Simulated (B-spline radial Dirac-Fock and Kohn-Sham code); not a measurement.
# Pu⁸²⁺: scattering cross sections and density moments

System: Pu⁸²⁺ in the configuration [Ne] 3s2.

Input of the calculation (task.json; shells as n, l, electrons):

```json
{"items": [{
  "Z": 94,
  "q": 82,
  "cfg": [[1, 0, 2], [2, 0, 2], [2, 1, 6], [3, 0, 2]],
  "A": 244,
  "rrms": 5.8948,
  "do": ["scatter"],
  "s": [0.0, 0.07, 0.09, 0.11, 0.13, 0.17, 0.21, 0.26, 0.32, 0.4, 0.5, 0.62, 0.77, 0.95, 1.18, 1.47, 1.83, 2.27, 2.82, 3.5, 4.35, 5.41, 6.72],
  "pz": [0, 0.1, 0.2, 0.3, 0.4, 0.5, 0.6, 0.8, 1.0, 1.2, 1.4, 1.6, 1.8, 2.0, 2.5, 3.0, 4.0, 5.0, 7.0, 10.0, 15.0, 20.0, 30.0, 40.0, 60.0, 100.0],
  "hv_scatter": [1000, 2000, 8047.8, 10000, 20000, 30000, 50000, 1000000]
}]}
```

Launch: `python xray_run.py task.json out`

Level of theory: Dirac-Fock orbitals of the configuration average with a finite nucleus; a radial B-spline solver.

| Quantity | Value |
| --- | --- |
| Sum of ⟨r⟩ | 0.7009 bohr |
| Sum of ⟨r²⟩ | 0.06662 bohr² |
| Sum of ⟨1/r⟩ | 506.05 per bohr |
| Langevin diamagnetic susceptibility | -0.0528 × 10⁻⁶ cm³/mol |
| Lamb shielding (α²/3)Σ⟨1/r⟩ | 8983 ppm |

Coherent scattering is the Thomson cross section weighted by f₀², without anomalous dispersion; incoherent scattering is Klein-Nishina weighted by S. The Lamb formula is the non-relativistic shielding expression. Electron correlation is left out. A dash stands where the photon energy is too low for the approximation behind that column; near and below the binding energies the other columns are rough too.

```tsv
hν (keV)	coherent (b)	incoherent (b)	incoherent per electron (b)
1	95.77	–	–
2	95.69	–	–
8.0478	94.18	–	–
10	93.32	–	–
20	86.70	–	–
30	77.77	–	–
50	59.67	–	–
1000	0.7424	2.375	0.198
```
